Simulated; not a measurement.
`C[SiH](Cl)[SeH]`. The species carries charge 0 and has multiplicity 1. Geometry: relaxed with PBE0-D4/def2-TZVP. It is one conformer, not always the lowest.

```xyz
9

C    -0.370    0.075   -1.136
Si   -0.204    0.356    0.691
Cl   -1.599   -0.825    1.644
Se    1.898   -0.051    1.445
H     0.327    0.719   -1.678
H    -0.150   -0.965   -1.386
H    -1.389    0.299   -1.460
H    -0.468    1.758    1.088
H     1.954   -1.366    0.792
```

Question: What is the dipole moment at B3LYP/def2-TZVPP? (Estimate.)

Answer: Computed: 1.85 D, with components (0.23, 0.19, -1.82) D in this frame, pointing from negative to positive charge.

Question: And with PBE, r2SCAN, ωB97M-V? (Best estimate.)

Answer: the program gave: PBE 1.83 D, r2SCAN 1.91 D, ωB97M-V 1.86 D.

Question: Give the Mulliken charges with B3LYP, r2SCAN, ωB97M-V in def2-TZVPP. (An estimate is asked.)

Answer: the program gave:
```
atom  B3LYP  r2SCAN  ωB97M-V
  C1  -0.37   -0.30    -0.43
 Si2   0.47    0.50     0.38
 Cl3  -0.25   -0.26    -0.22
 Se4  -0.17   -0.19    -0.18
  H5   0.12    0.09     0.13
  H6   0.11    0.08     0.13
  H7   0.12    0.09     0.13
  H8  -0.07   -0.08    -0.02
  H9   0.05    0.06     0.07
```

B3LYP here is the variant with VWN-RPA as its local correlation; programs differ in this.

Wall-clock times of runs on this molecule (9 atoms): PBE0-D4/def2-TZVPP single point, 2.1 s; B97M-V/def2-TZVPP single point, 3.4 s; wB97M-V/def2-TZVPP single point, 6.5 s; PBE0-D4/def2-TZVP relaxation, 17 s; PBE0-D4/def2-TZVP vibrational analysis, 85 s. They ran on 4 threads of Intel Xeon Platinum 8581C. The hosts were shared, so the times are rough. The program was a development build.
